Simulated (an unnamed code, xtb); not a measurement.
**Relative energy of two structures of CH3BrSiZn**

Structure X: a singlet given by its coordinates. Structure Y: `C=[SiH][Zn][Br]`, a singlet. Both are isolated molecules in the gas phase, relaxed with PBE0-D3(BJ)/def2-SVP.

X (Å):

```json
{"atom": "C", "x (Å)": "-2.1848", "y (Å)": "0.3313", "z (Å)": "-1.8914"}
{"atom": "Br", "x (Å)": "-1.6078", "y (Å)": "-1.8968", "z (Å)": "0.1738"}
{"atom": "Si", "x (Å)": "-3.1257", "y (Å)": "-1.1815", "z (Å)": "-1.4830"}
{"atom": "Zn", "x (Å)": "-1.9142", "y (Å)": "1.0191", "z (Å)": "-0.0181"}
{"atom": "H", "x (Å)": "-1.6462", "y (Å)": "1.7814", "z (Å)": "1.2965"}
{"atom": "H", "x (Å)": "-1.1007", "y (Å)": "0.2207", "z (Å)": "-2.0886"}
{"atom": "H", "x (Å)": "-2.6538", "y (Å)": "1.0127", "z (Å)": "-2.6172"}
```

Close contacts (Å): C1–Si3 1.83, C1–Zn4 2.01, Br2–Si3 2.36, Br2–Zn4 2.94, Si3–Zn4 2.91, C1–H6 1.11, C1–H7 1.10, Zn4–H5 1.54.

Y (Å):

```
atom    x (Å)   y (Å)    z (Å)
   C   1.1681  1.9390   1.6667
  Br  -4.1492  3.8168   1.1124
  Si   0.0875  2.2471   0.3636
  Zn  -2.0719  3.0464   0.7275
   H   2.1854  1.5631   1.5154
   H   0.8841  2.1065   2.7101
   H   0.5698  1.9868  -1.0249
```

**Question.** Estimate E(Y) − E(X) at the level CCSD(T)/def2-SVP + ΔMP2/def2-TZVPP.

**Answer.** Calculated at CCSD(T)/def2-SVP + ΔMP2/def2-TZVPP: E(Y) − E(X) = −8.6 kcal/mol, so structure Y lies lower.

Level by level:

| level | geometry | E(Y) − E(X) (kcal/mol) | departure from the last row (kcal/mol) | job, with rough time for the two |
| --- | --- | --- | --- | --- |
| PBE0-D3(BJ)/def2-SVP | PBE0-D3(BJ)/def2-SVP | −9.1 | −0.5 | optimisation, 59 s |
| HF/def2-SVP | PBE0-D3(BJ)/def2-SVP | −14.8 | −6.1 | part of the CCSD(T) run |
| MP2/def2-SVP | PBE0-D3(BJ)/def2-SVP | −12.0 | −3.3 | part of the CCSD(T) run |
| CCSD(T)/def2-SVP | PBE0-D3(BJ)/def2-SVP | −12.5 | −3.9 | single point |
| CCSD(T)/def2-SVP + ΔMP2/def2-TZVPP | PBE0-D3(BJ)/def2-SVP | −8.6 |  | single point, 57 s |

The levels shown agree on the order. The largest departure from CCSD(T)/def2-SVP + ΔMP2/def2-TZVPP is that of HF/def2-SVP, 6.1 kcal/mol. Levels run at GFN2-xTB geometries aren't shown. The last row adds to CCSD(T) the change of the MP2 difference between the two basis sets, here +3.9 kcal/mol, a large step that makes the value less sure.

With harmonic frequencies from PBE0-D3(BJ)/def2-SVP (ideal gas, rigid rotor, one conformer each, 298.15 K, 1 atm): on the last row, ΔE + ΔZPE = −7.7, ΔH = −7.5, ΔG = −7.9 kcal/mol.

The correlated steps freeze 20 core orbitals; the filled d shell of Br is correlated; the last core shell of Zn is correlated, in a basis made for valence electrons. Mirror images aren't counted in ΔG. Run with the unnamed code; the last row on 2 threads of Arm Neoverse V2 on a shared host.
